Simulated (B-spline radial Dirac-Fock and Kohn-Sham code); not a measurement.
## Core and valence levels of Pa

System: the Pa atom in the configuration [Rn] 5f3 6d1 7s1 (not the ground configuration); nuclear rms radius 5.6995 fm (A = 231).

These are calculated numbers from a radial B-spline solver; the model is relaxed Dirac-Fock hole states (ΔSCF) with Breit and QED corrections and a finite nucleus. No correlation. Energies are counted from the vacuum level. Subshells whose hole state is unreliable or did not converge are left out.

All terms are in eV, carry their sign (relaxation lowers the binding energy) and add up to the binding energy; ⟨r⟩ is the mean radius of the orbital in the initial state.

```
  subshell  −ε (Koopmans)  relaxation    Gaunt  retardation  self-energy  vacuum polarisation  binding energy  ⟨r⟩ (bohr)
    K (1s)       113407.5     -106.29  -511.18        49.28      -326.50                80.28        112593.1       0.014
   L1 (2s)        21275.5      -64.87   -61.66         4.75       -52.94                12.52         21113.3       0.057
L2 (2p1/2)        20480.0      -70.58  -104.24        10.07        -4.32                 1.39         20312.3       0.047
L3 (2p3/2)        16850.3      -64.75   -66.46        15.71        -4.81                -0.38         16729.6       0.057
   M1 (3s)         5429.6      -38.00   -12.07         0.91       -12.44                 2.92          5370.9       0.149
M2 (3p1/2)         5069.2      -39.55   -20.52         1.63        -1.33                 0.36          5009.8       0.141
M3 (3p3/2)         4226.6      -36.33   -12.60         3.15        -1.27                -0.12          4179.4       0.159
M4 (3d3/2)         3656.8      -39.98    -9.13         0.88         0.80                -0.13          3609.2       0.137
M5 (3d5/2)         3486.1      -38.91    -6.37         0.97         0.37                -0.12          3442.1       0.142
   N1 (4s)         1414.6      -19.01    -2.71         0.20        -3.28                 0.78          1390.6       0.326
N2 (4p1/2)         1251.7      -19.14    -4.72         0.36        -0.28                 0.09          1228.0       0.324
N3 (4p3/2)         1030.5      -17.43    -2.59         0.74        -0.27                -0.04          1010.9       0.359
N4 (4d3/2)          769.3      -17.66    -1.44         0.11         0.24                -0.04           750.6       0.357
N5 (4d5/2)          728.2      -17.15    -0.79         0.14         0.14                -0.04           710.5       0.367
N6 (4f5/2)          384.2      -17.87     0.14        -0.10         0.21                -0.03           366.5       0.359
N7 (4f7/2)          373.7      -17.60     0.43        -0.09         0.17                -0.03           356.6       0.364
   O1 (5s)          321.8       -9.10    -0.56         0.03        -0.78                 0.19           311.6       0.687
O2 (5p1/2)          256.9       -8.75    -0.95         0.06        -0.04                 0.02           247.2       0.717
O3 (5p3/2)          205.7       -7.88    -0.46         0.15        -0.04                -0.01           197.4       0.792
O4 (5d3/2)          107.3       -6.97    -0.14         0.00         0.07                -0.01           100.2       0.895
O5 (5d5/2)          99.50       -6.69    -0.02         0.01         0.05                -0.01           92.83       0.924
 O6,7 (5f)           3.53       -2.96     0.08        -0.01         0.02                 0.00            0.66       1.804
P2 (6p1/2)          31.86       -2.73    -0.15         0.01         0.00                 0.00           28.99       1.736
P3 (6p3/2)          23.23       -2.16    -0.07         0.02         0.00                 0.00           21.02       1.979
 P4,5 (6d)           3.40       -0.39     0.00         0.00         0.01                 0.00            3.01       4.043
   Q1 (7s)           4.93       -0.23    -0.01         0.00        -0.01                 0.00            4.68       4.729
```

For the deepest level, K (1s), the Breit terms make up -0.410 % of the binding energy, QED -0.219 % and orbital relaxation -0.094 %.
